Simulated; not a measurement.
No+, configuration [Rn] 5f13 7s2 (not the ground configuration). Method: Dirac Kohn-Sham, PBE, spin-unpolarised, spherical densities, finite nucleus; open shells fill j = l - 1/2 first; Fermi nuclear charge, rms radius 5.9 fm (estimated from 0.836 A^(1/3) + 0.57 fm); computed with a radial shooting solver on a logarithmic mesh with Libxc functionals.

Normalised radial functions P(r) = r R(r) (large component), r in bohr:

r,6p3/2
0.001743,0.0048
0.002381,0.0083
0.003279,0.0143
0.004479,0.0240
0.006169,0.0397
0.008427,0.0626
0.01161,0.0949
0.01586,0.1325
0.02183,0.1663
0.02983,0.1722
0.04108,0.1174
0.05612,-0.0127
0.07728,-0.1776
0.1056,-0.2326
0.1454,-0.0472
0.1986,0.2544
0.2735,0.2813
0.3737,-0.1322
0.5146,-0.4808
0.7031,-0.1704
0.9682,0.5421
1.323,0.9232
1.822,0.7737
2.489,0.4060
3.427,0.1298
4.682,0.0240
6.448,0.0019
8.809,0.0001

6p3/2: eigenvalue -33.390 eV, 4 radial nodes at r = 0.0547, 0.153, 0.344, 0.762 bohr, <r> = 1.60 bohr, 90 % of the charge inside 2.33 bohr.

Time and hardware: the calculation behind this took 0.22 s (wall time) on one thread (processor not recorded).
